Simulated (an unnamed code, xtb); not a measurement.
# Ranking isomers of C4H4F2O2S

5 gas-phase structures of C4H4F2O2S, from a drawn sample of its isomers (lower ones may exist). Each was relaxed with GFN2-xTB:

A. `O=S1(=O)CC(F)=C[C@@H]1F`, a singlet
B. `O=S1(=O)C=C(F)[C@H](F)C1`, a singlet
C. `O=S1(=O)CC=C1C(F)F`, a singlet
D. `O=S1(=O)[C@@H](F)C=C[C@@H]1F`, a singlet
E. `CSC(C(=O)O)=C(F)F`, a singlet

Task: Make a reasoned guess at their ranking by r2SCAN-D4/def2-SVP//GFN2-xTB single-point energy.

Result: Calculated order at r2SCAN-D4/def2-SVP//GFN2-xTB: E (0.0), A (61.1), B (61.4), D (69.3), C (73.8) kcal/mol. Less than 1 kcal/mol parts A and B, so the order within that pair means little.

Energies above the lowest of each column, in kcal/mol; the last columns are at r2SCAN-D4/def2-SVP geometries and were run for some of them only (a dash: not run or not comparable):

```csv
structure,GFN2-xTB,HF/STO-3G,r2SCAN-D4/def2-SVP//GFN2-xTB,r2SCAN-D4/def2-SVP,CCSD(T)/def2-SVP + ΔMP2/def2-TZVPP
E,0.0,0.0,0.0,0.0,0.0
A,11.8,243.8,61.1,58.8,26.3
B,16.3,242.7,61.4,60.7,25.7
D,20.4,248.3,69.3,–,–
C,27.8,259.6,73.8,–,–
```

Every level run on E puts it lowest or level with the lowest. CCSD(T)/def2-SVP + ΔMP2/def2-TZVPP orders those it was run on as E (0.0), B (25.7), A (26.3) kcal/mol. Less than 1 kcal/mol parts B and A, so the order within that pair means little. Flexible structures stand in one conformer each, not always the lowest. Frequencies (GFN2-xTB) were run for A, B, E alone. The ΔMP2 step shifts differences by up to 44.7 kcal/mol, which makes them less sure. ΔMP2 is the change of the MP2 energy from the smaller to the larger basis.

Over these structures GFN2-xTB departs from r2SCAN-D4/def2-SVP//GFN2-xTB by 15.1 kcal/mol on average once a common shift is removed. The r2SCAN-D4/def2-SVP//GFN2-xTB energy: about 2.7 s on a shared host (unnamed code, xtb 6.7.1).

Hardware used for the timed runs behind this: 4 threads of Arm Neoverse V1. The machines were shared, and the unnamed code was a development build.
